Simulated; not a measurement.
Dispersion coefficients C6 (hartree bohr^6) between ground-configuration atoms and ions, from the Casimir-Polder integral (3/pi) of alpha_A(iw) alpha_B(iw). Calculated with a radial shooting solver on a logarithmic mesh with Libxc functionals: scalar-relativistic Kohn-Sham, LB94 model potential, spin-polarised, spherical densities, finite nucleus; open shells are filled with parallel spins first (spin-orbit coupling, left out, can overturn this in heavy ions); Fermi nuclear charge, rms radius of each element as measured or else 0.836 A^(1/3) + 0.57 fm. Response by self-consistent Sternheimer equations with the Hartree and adiabatic LDA kernel, the relativistic mass of each level held fixed and spin-orbit coupling left out. For heavy and open-shell atoms this level of theory can miss by tens of per cent.

\begin{tabular}{lrrrrrr}
C6 & Sb2+ & Ni & B & Ir & Se+ & Nb \\ \hline
Sb2+ & 83.68 &  &  &  &  &  \\
Ni & 135.2 & 245.9 &  &  &  &  \\
B & 85.56 & 155.4 & 98.70 &  &  &  \\
Ir & 176.6 & 304.4 & 192.7 & 386.2 &  &  \\
Se+ & 84.33 & 137.5 & 87.43 & 179.1 & 85.46 &  \\
Nb & 224.5 & 421.2 & 265.2 & 514.2 & 228.4 & 732.1 \\
\end{tabular}

Static polarisabilities (bohr^3): Sb2+ ([Kr] 4d10 5s2 5p1) 13.81, Ni ([Ar] 3d8 4s2) 34.96, B ([He] 2s2 2p1) 21.11, Ir ([Xe] 4f14 5d7 6s2) 37.62, Se+ ([Ar] 3d10 4s2 4p3) 14.01, Nb ([Kr] 4d4 5s1) 71.11. The combination rule 2 Ca Cb / ((alpha_b/alpha_a) Ca + (alpha_a/alpha_b) Cb) gives 174.8 for Ir-Sb2+, against 176.6 from the integral.

Run times: 6 timed runs behind this took 0.25 to 2 s of wall time each (median 1 s), on one thread (processor not recorded).
